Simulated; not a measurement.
Values are calculated unless marked as measured or tabulated.
Species: Lr74+. Configuration: [Ar] 3d10 4s1. Code: a radial shooting solver on a logarithmic mesh with Libxc functionals. Model: Dirac Kohn-Sham, relativistic LDA (MacDonald-Vosko exchange, VWN5 correlation), spin-unpolarised, spherical densities, finite nucleus; Fermi nuclear charge, rms radius 5.95 fm (estimated from 0.836 A^(1/3) + 0.57 fm).

Spin-orbit splittings of the eigenvalues, e(l+1/2) - e(l-1/2), with zeta = 2 splitting/(2l+1) and mean radii in bohr:

shell,occ.,splitting (eV),zeta (eV),<r> j=l-1/2,<r> j=l+1/2
2p,6,6750,4500,0.03746,0.04915
3p,6,1679,1119,0.1130,0.1324
3d,10,324.6,129.8,0.1130,0.1185

The run behind this took 0.06 s of wall time on one thread (processor not recorded).
